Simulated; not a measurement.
Species: As IV. Configuration: [Ar] 3d10 4s2. Calculated with a radial shooting solver on a logarithmic mesh with Libxc functionals: Dirac Kohn-Sham, OLYP, spin-unpolarised, spherical densities, point nucleus.

Normalised radial functions P(r) = r R(r) (large component), r in bohr:

| r | 3p3/2 |
|---|---|
| 0.002935 | 0.0034 |
| 0.004343 | 0.0073 |
| 0.006377 | 0.0152 |
| 0.009437 | 0.0314 |
| 0.01397 | 0.0634 |
| 0.02067 | 0.1237 |
| 0.03059 | 0.2287 |
| 0.04527 | 0.3904 |
| 0.067 | 0.5899 |
| 0.09915 | 0.7307 |
| 0.1467 | 0.6142 |
| 0.2172 | 0.0581 |
| 0.3214 | -0.7935 |
| 0.4756 | -1.3504 |
| 0.7039 | -1.1698 |
| 1.042 | -0.5728 |
| 1.542 | -0.1463 |
| 2.282 | -0.0156 |
| 3.377 | -0.0005 |
| 4.997 | 0.0000 |

3p3/2: eigenvalue -167.02 eV, 1 radial node at r = 0.224 bohr, <r> = 0.619 bohr, 90 % of the charge inside 0.949 bohr.

Cost: the run behind this took 0.12 s (wall time) on one thread (processor not recorded).
